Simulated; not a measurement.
The input:
Input:
```yaml
crystal:
  periodic: [false, false, false]
  atoms:
    - {symbol: S, position_ang: [0.01393578, -0.00400644, 0.37782868]}
    - {symbol: O, position_ang: [-0.03321683, 1.22242899, -0.36419754]}
    - {symbol: O, position_ang: [0.00534526, -1.21441610, -0.39145982]}
basis:
  gaussian:
    orbitals: cc-pVDZ
magnetization: {spin_polarized: false}
correlation: {method: ccsd_t}
accuracy: high
```

### Question
What does this run give for the coupled-cluster correlation energy (without the perturbative part), total energy?

### Answer

The coupled-cluster correlation energy (without the perturbative part) comes out as -0.5150 Eh and the total energy is -547.714475 Ha.
